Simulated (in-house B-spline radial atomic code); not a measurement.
At³⁺: [Xe] 4f14 5d10 6s2 6p2

Method: Dirac-Kohn-Sham HSE06, spherical fractional occupations, Fermi nucleus of rms radius 5.53912 fm. Calculated with a B-spline radial code for spherical atoms.

Z_r = [3n² - l(l+1)]/(2<r>); Z_e = n√(-2ε); the last column is Slater's effective charge. Values are occupation-weighted means over j. An effective charge above Z reflects the relativistic contraction of the inner shells.

| shell | electrons | ε (eV) | <r> (bohr) | Z_r | Z_e | Slater |
| --- | --- | --- | --- | --- | --- | --- |
| 1s | 2 | -95880 | 0.01529 | 98.10 | 83.95 | 84.70 |
| 2s | 2 | -17434 | 0.06358 | 94.36 | 71.59 | 80.85 |
| 2p | 6 | -15032 | 0.05817 | 85.95 | 66.48 | 80.85 |
| 3s | 2 | -4295.3 | 0.1652 | 81.70 | 53.30 | 73.75 |
| 3p | 6 | -3599.3 | 0.1672 | 74.78 | 48.79 | 73.75 |
| 3d | 10 | -2833.8 | 0.1528 | 68.70 | 43.30 | 63.85 |
| 4s | 2 | -1045.3 | 0.3631 | 66.10 | 35.06 | 57.25 |
| 4p | 6 | -813.21 | 0.3863 | 59.54 | 30.92 | 57.25 |
| 4d | 10 | -530 | 0.4062 | 51.70 | 24.97 | 45.85 |
| 4f | 14 | -231.41 | 0.4178 | 43.08 | 16.50 | 34.45 |
| 5s | 2 | -222.68 | 0.7914 | 47.39 | 20.23 | 27.35 |
| 5p | 6 | -154.27 | 0.8925 | 40.90 | 16.84 | 27.35 |
| 5d | 10 | -71.998 | 1.113 | 30.99 | 11.50 | 13.85 |
| 6s | 2 | -48.275 | 1.858 | 29.07 | 11.30 | 8.65 |
| 6p | 2 | -32.412 | 2.265 | 23.40 | 9.26 | 8.65 |

The least bound orbital is 6p3/2 at -31.03 eV, and it is also the most diffuse (<r> = 2.337 bohr).

Spin-orbit splittings of the orbital energies (j = l + 1/2 above j = l - 1/2 when positive): 2p 2600 eV, 3p 588 eV, 3d 123.4 eV, 4p 147.3 eV, 4d 27.54 eV, 4f 6.543 eV, 5p 29.97 eV, 5d 4.004 eV, 6p 4.158 eV.

For the 1s electron the small component carries 10.6 % of the norm, the zero-frequency Breit interaction raises the level by 388.5 eV, self-energy by 256.1 eV, and vacuum polarisation lowers it by 57.24 eV.

Caution: exact exchange at fractional occupations of open shells leaves self-interaction of up to several eV.

Timing: the calculation behind this took 3.5 s of wall time on one thread (processor not recorded).
